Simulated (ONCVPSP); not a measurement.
## curium (Cm) ONCV: all-electron and pseudo phase curves

Cm, optimised norm-conserving Vanderbilt (ONCV), made with ONCVPSP 4.0.1 (PBE, scalar-relativistic). Core [Xe] 4f14 5d10, reference 5f6 6s2 6p6 6d2 7s2. Waves: 6s+7s: rc 1.95 bohr, ncon 4, nbas 8, qcut 5.5 1/bohr, 2 projectors; 6p: rc 2.60 bohr, ncon 3, nbas 8, qcut 4.5 1/bohr, 3 projectors, debl 1.5 Ha; 6d: rc 4.00 bohr, ncon 4, nbas 8, qcut 4.5 1/bohr, 2 projectors, debl 0.8 Ha; 5f: rc 1.00 bohr, ncon 4, nbas 7, qcut 11.8 1/bohr, 2 projectors, debl 1.4 Ha. Local part: polynomial inside 0.75 bohr (lpopt 5, dvloc0 1 Ha). Core correction: Teter function, fcfact 5, rcfact 1.28.

The phase is arctan(r·R′/R) of the radial function R(r), unwrapped; energies in Ha, scanned from -4 to 5 Ha. A pole is an energy at which the radial function vanishes at the test radius. The pseudo phase is shifted by a multiple of π to meet the all-electron one at the reference energy, and phase errors are pseudo minus all-electron; the curves can meet again beyond the range given. Levels narrower than the energy grid can be missing from the lists of poles.

Question: For each channel, where are the poles, and over which energies does the pseudopotential scatter like the atom?

Answer:

```csv
channel,radius (bohr),reference energy (Ha),"poles, all-electron","poles, pseudo",unbroken range about the reference energy with phases within 0.05 rad,phase error 1 Ha above the reference energy (rad)
s,1.98,-0.18,-1.69,"-1.69, 0.81",below 0.7,-2.765
p,2.64,-1.04,"-0.85, 2.98","-0.86, 2.97",below 4.8,+0.000
d,4.06,-0.11,"-0.00, 1.34, 3.55","-0.00, 1.34, 2.82, 4.45",below 2.0,+0.000
f,1.01,-0.39,none,none,the whole range,+0.000
```

Note: ghosts flagged at negative energy: s at -846.1 eV, p at -341.4 eV, d at -365.8 eV; GHOST(+) flagged for s at 22.0 eV, p at 173.5 eV. A true bound ghost makes a file unfit for plane-wave use.

Phases in the d channel:

```csv
E (Ha),all-electron,pseudo
-3.98,1.475,1.475
-3.50,1.468,1.468
-3.02,1.459,1.459
-2.54,1.447,1.447
-2.06,1.431,1.431
-1.58,1.407,1.407
-1.10,1.365,1.365
-0.62,1.262,1.262
-0.14,-0.916,-0.916
0.34,-2.236,-2.236
0.82,-4.492,-4.492
1.30,-4.702,-4.702
1.78,-4.841,-4.846
2.26,-6.214,-7.059
2.74,-7.708,-7.819
3.22,-7.814,-9.047
3.70,-7.870,-10.903
4.18,-7.936,-10.972
4.66,-8.176,-11.012
```

The ONCVPSP run behind this took 13 s on one thread (processor not recorded).
